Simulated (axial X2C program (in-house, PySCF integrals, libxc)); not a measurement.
The numbers below are computed, except where a source is named.
# MgAt⁻: input and output of an EOM-EE-CCSD run

Program: an axial X2C code built on PySCF integrals.

Input and command:
```json
{"zs": [85, 12], "q": -1, "bas": ["dyall-acv3z", "dyall-acv3z"], "r0": 2.86, "eom": "ee", "thr": -1.0, "nmax": 88}
```
```bash
python soeom.py task.json out
```

Keys: zs atomic numbers; q charge; bas basis sets; r0 starting distance in Å; eom kind of EOM run; thr threshold in hartree for freezing inner shells (an s shell follows its p shell); nmax most natural virtual spinors.

Output at R = 3.054 Å (near the PBE0 minimum at charge -1 of the determinant lowest at the starting distance; the state shown can have its own minimum elsewhere), reference MgAt⁻:

```
two-component X2C + atomic mean field  HF
basis functions 264  fitting functions 1257  grid points 5081
iter        total energy     max residual
   1     -23078.356279774     1.16e+00
   2     -23078.389355843     1.23e-02
   3     -23078.390011557     1.93e-02
   4     -23078.390094734     3.27e-03
   5     -23078.390109983     1.20e-03
   6     -23078.390111469     4.03e-04
   7     -23078.390111657     2.83e-05
   8     -23078.390111686     4.97e-05
   9     -23078.390111691     2.05e-05
  10     -23078.390111692     2.70e-06
  11     -23078.390111692     4.27e-06
  12     -23078.390111692     7.63e-07
converged
one-electron -31859.08481607  Coulomb 9058.06233259  exact exchange -431.11508805  xc functional 0.00000000  nuclear repulsion 176.73895060  atomic mean-field constant -22.99149076
correlated 10  virtual 340  natural virtual 88  E(MP2) -0.166098059  MP2 remainder -0.019745192
iter   CCSD correlation   residual
   1     -0.161580892   1.40e-01
   2     -0.168424544   6.08e-02
   3     -0.168796215   1.92e-02
   4     -0.168843343   7.49e-03
   5     -0.168863479   2.28e-03
   6     -0.168860062   8.60e-04
   7     -0.168860615   3.17e-04
   8     -0.168863394   1.35e-04
   9     -0.168863347   6.71e-05
  10     -0.168863234   3.40e-05
  11     -0.168863036   1.93e-05
  12     -0.168862925   9.76e-06
  13     -0.168862899   4.47e-06
  14     -0.168862896   1.82e-06
(T) -0.006097986  T1 0.0190  D1 0.0341  max T2 0.075
EOM-EE-CCSD roots
2*Omega      energy/Eh   energy/eV  one-particle weight
    0       0.06226485      1.6943      0.967
    0       0.06245757      1.6996      0.966
    0       0.08092299      2.2020      0.951
    0       0.08583914      2.3358      0.935
    0       0.08917642      2.4266      0.945
    2       0.06308624      1.7167      0.966
    2       0.08087489      2.2007      0.951
    2       0.08551963      2.3271      0.932
    2       0.08930755      2.4302      0.944
    4       0.06396779      1.7407      0.966
    4       0.09433006      2.5669      0.941
    4       0.13820623      3.7608      0.933
    6       0.14608192      3.9751      0.913
```
T1 in the output is the amplitude norm over the root of the electron number; divide by √2 for the Lee–Taylor value.

Reference electrons by ω block (each with its −ω partner): 1/2: 29, 3/2: 14, 5/2: 5, 7/2: 1. Root energies count from the CCSD energy of the reference. For an anion, roots above electron detachment are held by the basis set. All roots sought are printed; those with a small one-particle weight need a further excitation, are placed far too high, and may in truth lie low or lowest. Inner shells are frozen, and levels at this size can be off by some tenths of an eV.

Cost: the calculation behind this (2 atoms in its input) took 23 s on one thread of AMD EPYC 9R45 (Zen 5). The host was shared with other jobs.
